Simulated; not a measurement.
Consider the redistribution: `Cl[SiH2]I` + `F[CH2][GeH2][Br]` → `FC[SiH2]I` + `[Cl][GeH2][Br]`.

Calculated with an electronic-structure code (gas phase, PBE0-D4/def2-TZVP geometries, no zero-point term in ΔE). CCSD(T)/CBS adds triple-zeta CCSD(T) − MP2 to the extrapolated MP2 energy (def2 sets, frozen cores). Functionals use def2-TZVPP. B3LYP here is the variant with VWN-RPA as its local correlation; programs differ in this. def2 core potentials past Kr. For Br, Ge, I outer-core shells are correlated without core-valence functions, which leaves a few kJ/mol of doubt a bond. Scalar relativity is left out up to krypton. Each species was taken in one conformer, which may not be the lowest.

Problem. Is it downhill or uphill in electronic energy at CCSD(T)/CBS, and by how much? (Estimate.)

Solution. The program gave: Uphill: ΔE = +20.0 kJ/mol.

Problem. What do these levels give: B2PLYP, PBE0, B3LYP, HF/def2-TZVPP, CCSD/def2-TZVPP, MP2/CBS(def2)? (Estimate.)

Solution. The calculation gave: B2PLYP 16.4, PBE0 15.2, B3LYP 14.7, HF/def2-TZVPP 10.7, CCSD/def2-TZVPP 17.1, MP2/CBS(def2) 22.7 kJ/mol.

Largest T1 diagnostic among the species: 0.010.

In def2-TZVPP, CCSD(T) changes the Hartree–Fock value by +6.7 kJ/mol (the triples alone add +0.3 kJ/mol) and MP2 changes it by +9.4 kJ/mol.

Wall times of runs on species here (5 to 8 atoms): PBE0-D4/def2-TZVPP single point (4 runs), 1.4 to 3.3 s each; CCSD(T)/def2-TZVPP single point (4 runs), 8.5 s to 2.3 min each. They ran on 2 to 4 threads of Arm Neoverse V1 or Arm Neoverse V2 (where recorded). Some hosts were shared, so the times are rough. The program was a development build.
